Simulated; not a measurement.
Reaction (substitution at a C–Si bond): `CN[SiH](C)F` + `OC(O)[SeH]` → `COC(O)[SeH]` + `CN[SiH2]F`

Isolated molecules relaxed with PBE0-D4/def2-TZVP; ΔE leaves out vibrations. CCSD(T)/CBS adds triple-zeta CCSD(T) − MP2 to the extrapolated MP2 energy (def2 sets, frozen cores). Functionals use def2-TZVPP. For Se outer-core shells are correlated without core-valence functions, which leaves a few kJ/mol of doubt a bond. Scalar relativity is left out up to krypton. One conformer a species, not always the lowest.

```csv
species,BLYP energy (Eh)
`CN[SiH](C)F`,-525.24620
`OC(O)[SeH]`,-2592.57683
`COC(O)[SeH]`,-2631.86483
`CN[SiH2]F`,-485.92615
```

Problem. Work out ΔE.

Solution. ΔE = (-2631.86483) + (-485.92615) − (-525.24620) − (-2592.57683) = 0.03205 Eh = +84.1 kJ/mol. CCSD(T)/CBS gives +90.1 kJ/mol.

Problem. What do rigid-rotor, harmonic-oscillator terms from PBE0-D4/def2-TZVP frequencies (298.15 K, 1 bar) make of the CCSD(T)/CBS value? (Estimate.)

Solution. The program gave: ΔZPE = -1.3 kJ/mol, ΔH = +87.6 kJ/mol, ΔS = -9 J/(mol·K), ΔG = +90.4 kJ/mol.

Largest T1 diagnostic among the species: 0.011.

At CCSD(T), def2-SVP lies −17.8 kJ/mol from the extrapolated value and def2-TZVPP −3.8 kJ/mol. Leaving LDA and LC-ωPBE aside and taking each functional with its dispersion term where it has one, the values, not all of them listed here, spread over 11.9 kJ/mol, from CAM-B3LYP-D4 to r2SCAN-D4.

Wall-clock times of runs on species here (8 to 13 atoms): LC-wPBE/def2-TZVPP single point (2 runs), 3 to 3.5 s each on 2 to 4 threads; CCSD(T)/def2-TZVPP single point (4 runs), 12 s to 5.5 min each on 2 to 4 threads, plus one NVIDIA H100 GPU for one of the runs. They ran on various AMD EPYC, Arm Neoverse and Intel Xeon processors. The hosts and some GPUs were shared, so the times are rough. The program was a development build.
